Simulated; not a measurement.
Reaction (ligand exchange at a B–C bond): `BCCBC` + `[SiH3]C[AsH2]` → `B[AsH]C[SiH3]` + `CBCC`

Computed with an electronic-structure code on PBE0-D4/def2-TZVP structures; ΔE is electronic, products minus reactants. CCSD(T)/CBS adds triple-zeta CCSD(T) − MP2 to the extrapolated MP2 energy (def2 sets, frozen cores). DFT in def2-TZVPP. For As outer-core shells are correlated without core-valence functions, which leaves a few kJ/mol of doubt a bond. Scalar relativity is left out up to krypton. One conformer a species, not always the lowest.

`BCCBC`:

Z-matrix (Å, degrees):
```
C
C 1 1.552
B 1 1.545 2 99.1
H 1 1.092 2 109.1 3 120.7
H 1 1.092 2 109.1 3 -120.7
B 2 1.566 1 117.7 3 178.5
H 2 1.102 1 111.3 3 -58.8
H 2 1.102 1 111.5 3 55.6
H 3 1.200 1 120.6 2 -86.6
H 3 1.200 1 120.6 2 85.8
C 6 1.553 2 125.1 1 -1.4
H 6 1.204 2 116.1 1 -179.1
H 11 1.091 6 115.5 2 15.7
H 11 1.093 6 112.8 2 143.2
H 11 1.102 6 105.9 2 -102.7
```

`[SiH3]C[AsH2]`:

Z-matrix (Å, degrees):
```
Si
C 1 1.867
H 1 1.487 2 109.7
H 1 1.491 2 111.7 3 120.3
H 1 1.487 2 109.7 3 -119.5
As 2 1.981 1 114.3 3 59.8
H 2 1.093 1 111.0 3 -60.9
H 2 1.093 1 111.0 3 -179.5
H 6 1.526 2 95.8 1 -45.9
H 6 1.526 2 95.8 1 46.2
```

`B[AsH]C[SiH3]`:

Z-matrix (Å, degrees):
```
C
As 1 1.971
Si 1 1.868 2 111.9
H 1 1.091 2 108.3 3 124.3
H 1 1.093 2 105.9 3 -120.6
B 2 1.972 1 104.6 3 61.0
H 2 1.515 1 100.9 3 -43.2
H 3 1.488 1 108.9 2 -60.6
H 3 1.491 1 112.2 2 178.7
H 3 1.487 1 109.7 2 58.1
H 6 1.195 2 119.3 1 39.7
H 6 1.193 2 119.4 1 -150.6
```

`CBCC`:

Z-matrix (Å, degrees):
```
C
B 1 1.558
H 1 1.102 2 106.0
H 1 1.094 2 112.7 3 -114.0
H 1 1.092 2 115.8 3 118.6
C 2 1.561 1 125.2 3 -104.1
H 2 1.205 1 117.9 3 73.8
C 6 1.522 2 118.8 1 -1.0
H 6 1.101 2 106.8 1 125.1
H 6 1.102 2 106.1 1 -126.3
H 8 1.093 6 112.0 2 179.8
H 8 1.093 6 111.4 2 59.5
H 8 1.093 6 111.4 2 -59.9
```

```json
{"level": "PBE-D4", "ΔE (kJ/mol)": "-30.0"}
{"level": "PBE", "ΔE (kJ/mol)": "-28.9"}
{"level": "r2SCAN", "ΔE (kJ/mol)": "-28.1"}
{"level": "SCS-MP2/def2-TZVPP", "ΔE (kJ/mol)": "-27.0"}
{"level": "SCS-MP2/def2-QZVPP", "ΔE (kJ/mol)": "-26.8"}
{"level": "HF/CBS(def2)", "ΔE (kJ/mol)": "-21.6"}
{"level": "MP2/CBS(def2)", "ΔE (kJ/mol)": "-30.2"}
{"level": "CCSD/CBS(def2)", "ΔE (kJ/mol)": "-27.9"}
```

(1) What does CCSD(T)/CBS give? (Best estimate.)

Largest T1 diagnostic among the species: 0.014.

Results:

(1) Computed: -29.3 kJ/mol. The listed levels differ from it by -0.7, 0.4, 1.2, 2.3, 2.5, 7.7, -0.9, 1.4 kJ/mol.

In def2-TZVPP, CCSD(T) changes the Hartree–Fock value by −6.2 kJ/mol (the triples alone add −1.4 kJ/mol) and MP2 changes it by −7.1 kJ/mol.

CCSD(T)/CBS has its own doubt, a few kJ/mol and more with outer-core shells, so smaller differences from it don't rank the levels.

Wall times of runs on species here (10 to 15 atoms): PBE-D4/def2-TZVPP single point (4 runs), 2.4 to 3.7 s each; PBE0-D4/def2-TZVPP single point (4 runs), 3 to 5.5 s each; MP2/def2-QZVPP single point (4 runs), 23 to 45 s each; PBE0-D4/def2-TZVP relaxation (4 runs), 27 s to 2.7 min each; PBE0-D4/def2-TZVP vibrational analysis (3 runs), 2.7 to 3.6 min each; CCSD(T)/def2-TZVPP single point (4 runs), 2.6 to 14 min each. They ran on 2 to 4 threads of Arm Neoverse V1 or Arm Neoverse V2 (where recorded). Some hosts were shared with other jobs. The program was a development build.
